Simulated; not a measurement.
Isoelectronic series with 1 electrons, each ion in its NIST ground configuration. Calculated with a radial shooting solver on a logarithmic mesh with Libxc functionals: scalar-relativistic Kohn-Sham, r2SCAN, spin-polarised, spherical densities, finite nucleus; open shells are filled with parallel spins first (spin-orbit coupling, left out, can overturn this in heavy ions); meta-GGA in the generalised Kohn-Sham scheme; Fermi nuclear charge, rms radius of each element as measured or else 0.836 A^(1/3) + 0.57 fm. Total energies (hartree) and orbital eigenvalues (hartree):

| ion | configuration | E (hartree) | 1s up |
|---|---|---|---|
| H | 1s1 | -0.50018 | -0.29495 |
| F8+ | 1s1 | -40.54445 | -38.68176 |
| Cl16+ | 1s1 | -145.06396 | -141.5301 |
| Mn24+ | 1s1 | -315.15527 | -309.9234 |
| As32+ | 1s1 | -552.65407 | -545.6834 |
| Nb40+ | 1s1 | -860.23791 | -851.4715 |
| In48+ | 1s1 | -1241.58188 | -1230.944 |
| La56+ | 1s1 | -1701.5997 | -1688.992 |
| Tb64+ | 1s1 | -2246.7939 | -2232.089 |
| Ta72+ | 1s1 | -2885.7502 | -2868.783 |
| Tl80+ | 1s1 | -3630.0614 | -3610.616 |
| Ac88+ | 1s1 | -4495.3159 | -4473.105 |
| Bk96+ | 1s1 | -5503.4061 | -5478.037 |
| Db104+ | 1s1 | -6685.4492 | -6656.369 |

Cost: 14 timed runs behind this needed 0.02 to 2.7 s of wall time each (median 0.03 s), on one thread of Arm Neoverse V2. The hosts were shared with other jobs.
